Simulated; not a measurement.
The numbers below are computed, except where a source is named.
Correlation energies from several functionals, in hartree. Species: Xe [Xe]; Sr+ [Kr] 5s1; Te4+ [Kr] 4d10 5s2; Lr+ [Rn] 5f14 7s2; Tc+ [Kr] 4d5 5s1. Code: a radial shooting solver on a logarithmic mesh with Libxc functionals. Model: non-relativistic Kohn-Sham, r2SCAN, spin-polarised, spherical densities, point nucleus; meta-GGA in the generalised Kohn-Sham scheme. Every spin shell is full or empty, so the densities are truly spherical. Functionals are evaluated on that one density, not self-consistently.

functional       Xe      Sr+     Te4+      Lr+      Tc+
PW92        -5.1786  -3.4026  -4.7785  -11.049  -3.8814
VWN5        -5.2005  -3.4180  -4.7994  -11.092  -3.8995
PZ          -5.1792  -3.4006  -4.7777  -11.064  -3.8731
Wigner      -2.8819  -1.9386  -2.5932  -5.5403  -2.0915
PBE         -2.9187  -1.8263  -2.6464  -6.6585  -2.1193
PW91        -3.1492  -1.9825  -2.8657  -7.1206  -2.2970
AM05        -4.8293  -3.1477  -4.4561  -10.468  -3.6070
revTPSS     -2.9562  -1.8544  -2.6779  -6.7042  -2.1438
SCAN        -2.9039  -1.8247  -2.6380  -6.7278  -2.1174
r2SCAN      -2.9218  -1.8399  -2.6529  -6.7312  -2.1337

Timing: 5 timed runs behind this took 0.18 to 0.29 s of wall time each (median 0.19 s), on one thread (processor not recorded).
